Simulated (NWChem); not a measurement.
```json
[
 {"": "A", "SMILES": "[F][Ge]([OH])([F])[OH]", "formula": "GeH2O2F2", "geometry optimised at": "PBE0/def2-SVP"},
 {"": "B", "SMILES": "[GeH2]", "formula": "GeH2, singlet", "geometry optimised at": "PBE0/def2-SVP"},
 {"": "C", "SMILES": "[F][Cu]", "formula": "CuF", "geometry optimised at": "PBE0/def2-SVP"},
 {"": "D", "SMILES": "[F][Cs]", "formula": "CsF", "geometry optimised at": "PBE0/def2-SVP"}
]
```

**Question.** Rank by static isotropic polarisability, lowest first, as NWChem gives it at PBE0/def2-SVPD; def2 core potentials past Kr. Flexible species stand in one conformer each, which need not be the lowest.

**Answer.** C (20.6 bohr³), D (28.5 bohr³), A (35.2 bohr³), B (37.5 bohr³)
